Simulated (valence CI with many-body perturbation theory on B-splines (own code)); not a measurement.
Sensitivity of CI+MBPT for Og45+

Calculated by valence CI with perturbative core correlation (CI+MBPT): five valence electrons over a frozen Dirac-Fock core [Xe] 4f14, a basis of 6 s, 6 p, 5 d, 5 f, 1 g functions for each j, with the one-electron correlation potential Σ1 (screened to all orders), the two-electron term Σ2, the three-electron term Σ3, Breit, model QED; selected single and double excitations, second order for the rest, scaled by the run's own slope (own B-spline code, finite nucleus).

The last digits are not significant, and no measured levels were compared; by estimate large intervals hold to a few tenths of a per cent, small ones and those within an open d or f shell to about a per cent. Only levels of the ground parity were solved; by the run's estimate the other parity begins above the list, which can be wrong where configurations are misplaced. The start configuration was taken from a lighter ion of the sequence.

The reference run has the lowest level (5d3/2^4 5d5/2) J=5/2 and an ionisation energy of 1778.78 eV. Its largest variational space holds 10000 state functions.

Levels are named by their leading jj configuration (3d3/2^4 stands for four electrons in 3d with j = 3/2), which in mixed levels can hold well under half, so a name can repeat and another be missing. Letters in brackets count levels of one name in rising energy.

| Level | Reference (cm⁻¹) | Shift (cm⁻¹) |
| --- | --- | --- |
| (5d3/2^3 5d5/2^2) J=5/2 [a] | 400613 | +273 |
| (5d3/2^3 5d5/2^2) J=7/2 [a] | 433049 | +467 |
| (5d3/2^3 5d5/2^2) J=3/2 [a] | 437871 | +409 |
| (5d3/2^3 5d5/2^2) J=11/2 | 441498 | +590 |
| (5d3/2^3 5d5/2^2) J=9/2 | 454665 | +637 |
| (5d3/2^3 5d5/2^2) J=5/2 [b] | 465137 | +577 |
| (5d3/2^3 5d5/2^2) J=7/2 [b] | 476461 | +722 |
| (5d3/2^3 5d5/2^2) J=1/2 | 478135 | +605 |
| (5d3/2^3 5d5/2^2) J=3/2 [b] | 529770 | +704 |
| (5d3/2^2 5d5/2^3) J=5/2 [a] | 829642 | +586 |
| (5d3/2^2 5d5/2^3) J=7/2 [a] | 856693 | +796 |
| (5d3/2^2 5d5/2^3) J=11/2 | 862088 | +911 |

The ionisation energy moves by +0.17 eV.

Which of these changes was made?
A. core polarisation of operators on → off
B. scale of Σ1 1 → -1
C. highest l in the core sums 6 → 4; Davidson tolerance 2e-05 → 0.0003
D. logarithmic knot step 0.27 → 0.4

C. highest l in the core sums 6 → 4; Davidson tolerance 2e-05 → 0.0003.

Time and hardware: 5 timed runs behind this took 1.8 to 2.1 min of wall time each (median 1.9 min), on one thread of Arm Neoverse N1. The hosts were shared, so the times are rough.
